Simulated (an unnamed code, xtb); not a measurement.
Stretching the Be1–H2 bond in BeH2O (SMILES [BeH][OH]) (multiplicity 1 held, fragments rigid). Energies count from the point at 1.328 Å.
Geometry at that point (charge 0, multiplicity 1):
| atom | x (Å) | y (Å) | z (Å) |
|---|---|---|---|
| Be | -0.7841 | -0.3530 | 0.0298 |
| H | -1.9953 | -0.8949 | 0.0798 |
| O | 0.5111 | 0.1852 | -0.0736 |
| H | 1.0425 | 0.8250 | 0.3897 |

R- and RO- levels are restricted; in cc, def2 and unpolarised 6-31G sets they are followed outwards from rest. Active spaces are followed from a long bond inwards. Curves can end on different states.

Frozen-core correlation.

Run with the unnamed code (Gaussian basis) for Hartree–Fock, density functionals and correlated methods; xtb for the GFN methods. Values without a source in brackets are computed. The GFN methods have no spin term and hold the electronic entropy of 300 K.

```tsv
level	energy at R = 4.249 Å (eV)
GFN2-xTB	4.923
R-HF/aug-cc-pVDZ	6.472
R-SCS-MP2/aug-cc-pVDZ	5.193
R-CCSD(T)/aug-cc-pVDZ	3.826
CASSCF(2,2)/aug-cc-pVDZ	[?]
SC-NEVPT2 on CASSCF(2,2)/aug-cc-pVDZ	[?]
FIC-NEVPT4(SD) on CASSCF(2,2)/aug-cc-pVDZ	3.927
FIC-MRCISD on CASSCF(2,2)/aug-cc-pVDZ	3.893
FIC-MRCISD+Q on CASSCF(2,2)/aug-cc-pVDZ	3.961
```

At so long a bond, coupled cluster on a restricted closed-shell reference can end too high or turn over, which is a failure of the method, so the R-CCSD(T) value is not to be read as the bond's true energy.

**Question.** Fill in the missing entries.

**Answer.** 
- CASSCF(2,2)/aug-cc-pVDZ, energy at R = 4.249 Å (eV): 3.479
- SC-NEVPT2 on CASSCF(2,2)/aug-cc-pVDZ, energy at R = 4.249 Å (eV): 3.746

Doubts at one or more of the structures used: a restricted determinant that unrestricted orbitals would lower (R-HF/aug-cc-pVDZ, R-SCS-MP2/aug-cc-pVDZ, R-CCSD(T)/aug-cc-pVDZ); other coupled-cluster roots lie near (R-CCSD(T)/aug-cc-pVDZ); T1 above 0.05 (R-CCSD(T)/aug-cc-pVDZ).

The unnamed code is a program for electronic structure.
